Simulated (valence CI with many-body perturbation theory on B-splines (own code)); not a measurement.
The numbers below are computed, except where a source is named.
**Hyperfine factors and g values of Es LXXXVII**

Method: configuration interaction combined with many-body perturbation theory (CI+MBPT): three valence electrons over a frozen Dirac-Fock core [Ne], a basis of 11 s, 11 p, 9 d, 7 f, 5 g, 2 h, 1 i functions for each j, with the one-electron correlation potential Σ1, the two-electron term Σ2, the three-electron term Σ3, Breit, model QED; selected CI, second order for the rest (own B-spline code, finite nucleus).

The last digits are not significant, and no measured levels were compared; by estimate large intervals hold to a few tenths of a per cent, small ones and those within an open d or f shell to about a per cent.

A/g_I is the dipole constant over the nuclear g factor μ/I (μ in nuclear magnetons, uniformly magnetised nucleus), B/Q the quadrupole constant per barn. Both hold the static response of the core; the bare values leave it out. Large factors of s and p1/2 electrons are usually good to 5 to 10 %; those of open d and f shells near neutrality can be off by tens of per cent, and small factors of p3/2, d and f electrons come from cancelling terms and can be off by a factor of two or in sign, in half-filled shells by more. B is blank for J = 1/2, where it vanishes, and for nearly pure S terms. Energies count from the lowest level.

Levels are named by their leading jj configuration (3d3/2^4 stands for four electrons in 3d with j = 3/2), which in mixed levels can hold well under half, so a name can repeat and another be missing. Letters in brackets count levels of one name in rising energy.

```tsv
Level	E (Ry)	g	A/g_I (MHz)	A/g_I bare	B/Q (MHz/b)	B/Q bare
(3s^2 3p1/2) J=1/2	0.00	0.627	1.07e+07	1.06e+07		
(3s 3p1/2^2) J=1/2	20.31	2.008	2.85e+07	2.80e+07		
(3s^2 3p3/2) J=3/2	113.16	1.307	624000	619000	1350000	1330000
(3s 3p1/2 3p3/2) J=3/2 [a]	129.95	1.581	5360000	5280000	1110000	1100000
(3s 3p1/2 3p3/2) J=5/2	131.98	1.309	8180000	8050000	1230000	1220000
(3s 3p1/2 3p3/2) J=3/2 [b]	133.59	0.961	1280000	1280000	458000	456000
(3s 3p1/2 3p3/2) J=1/2	135.23	1.294	-1.20e+07	-1.18e+07		
(3s^2 3d3/2) J=3/2	138.81	0.842	-31300	-14700	396000	397000
(3s 3p1/2 3d3/2) J=3/2 [a]	152.14	0.608	-1950000	-1900000	333000	335000
(3s 3p1/2 3d3/2) J=5/2	154.35	0.992	8030000	7900000	187000	193000
(3p1/2^2 3p3/2) J=3/2	154.35	1.146	2240000	2210000	898000	890000
(3s 3p1/2 3d3/2) J=1/2	157.45	0.413	-1.25e+07	-1.23e+07		
(3s 3p1/2 3d3/2) J=3/2 [b]	158.92	1.253	5940000	5850000	434000	432000
(3s^2 3d5/2) J=5/2	160.16	1.177	172000	178000	263000	266000
(3p1/2^2 3d3/2) J=3/2	176.60	0.770	342000	345000	244000	249000
(3s 3p1/2 3d5/2) J=5/2 [a]	177.35	1.339	2540000	2510000	246000	249000
(3s 3p1/2 3d5/2) J=7/2	179.06	1.215	5690000	5610000	157000	161000
(3s 3p1/2 3d5/2) J=5/2 [b]	180.15	1.022	-55700	-40500	233000	234000
(3s 3p1/2 3d5/2) J=3/2	180.46	1.113	-7520000	-7380000	140000	142000
(3p1/2^2 3d5/2) J=5/2	201.44	1.177	110000	125000	220000	223000
(3s 3p3/2^2) J=5/2	244.26	1.432	6210000	6110000	121000	119000
(3s 3p3/2^2) J=1/2	248.34	1.943	2.86e+07	2.81e+07		
(3s 3p3/2^2) J=3/2	249.10	1.177	-4970000	-4880000	-99300	-98300
(3s 3p3/2 3d3/2) J=5/2 [a]	265.28	1.191	4510000	4440000	89600	88700
(3p1/2 3p3/2^2) J=3/2	266.42	1.411	1610000	1600000	-88000	-88400
(3s 3p3/2 3d3/2) J=1/2 [a]	267.58	2.077	1.86e+07	1.83e+07		
(3s 3p3/2 3d3/2) J=3/2 [a]	267.79	1.233	-6520	6120	80100	76300
(3s 3p3/2 3d3/2) J=7/2	268.36	1.186	4470000	4400000	1570000	1560000
(3p1/2 3p3/2^2) J=1/2	268.45	0.680	3490000	3450000		
(3s 3p3/2 3d3/2) J=5/2 [b]	268.85	1.123	860000	859000	776000	768000
(3s 3p3/2 3d3/2) J=3/2 [b]	271.78	1.007	1600000	1580000	-650000	-643000
(3s 3p3/2 3d3/2) J=5/2 [c]	272.91	0.995	-259000	-241000	558000	558000
(3s 3p3/2 3d3/2) J=1/2 [b]	273.85	0.615	8080000	7950000		
(3p1/2 3p3/2 3d3/2) J=5/2 [a]	286.55	0.944	2810000	2770000	-91700	-89000
(3p1/2 3p3/2 3d3/2) J=3/2 [a]	287.57	0.864	1570000	1550000	-740000	-732000
(3p1/2 3p3/2 3d3/2) J=1/2 [a]	287.93	0.166	5430000	5330000		
(3s 3p3/2 3d5/2) J=9/2	288.33	1.307	3450000	3400000	1620000	1600000
(3p1/2 3p3/2 3d3/2) J=7/2	288.49	0.990	1910000	1890000	1540000	1530000
(3s 3d3/2^2) J=3/2	290.42	0.842	-2970000	-2900000	75300	73200
(3s 3p3/2 3d5/2) J=5/2 [a]	290.67	1.332	5290000	5210000	-730000	-722000
```

The calculation behind this took 95 s of wall time on one thread of AMD EPYC 7B13 (Zen 3). The host was shared with other jobs.
